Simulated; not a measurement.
Species: Rf. Configuration: [Rn] 5f14 6d3 7s1 (not the ground configuration). Calculated with a radial shooting solver on a logarithmic mesh with Libxc functionals: non-relativistic Kohn-Sham, LDA (Slater exchange, Perdew-Wang correlation), spin-polarised, spherical densities, point nucleus; open shells are filled with parallel spins first (spin-orbit coupling, left out, can overturn this in heavy ions); relativity is left out, which matters for an element this heavy.

X-ray form factor f0, the Fourier transform of the density (f0(0) = 104):

sin(theta)/lambda (1/angstrom)  f0 (electrons)
0.05                                   102.419
0.1                                     98.595
0.15                                    93.882
0.2                                     88.903
0.25                                    83.901
0.3                                     79.046
0.4                                     70.211
0.5                                     62.725
0.6                                     56.425
0.8                                     46.601
1                                       39.626
1.25                                    33.427
1.5                                     28.519
2                                       20.502

Run time: the run behind this took 0.29 s on one thread (processor not recorded).
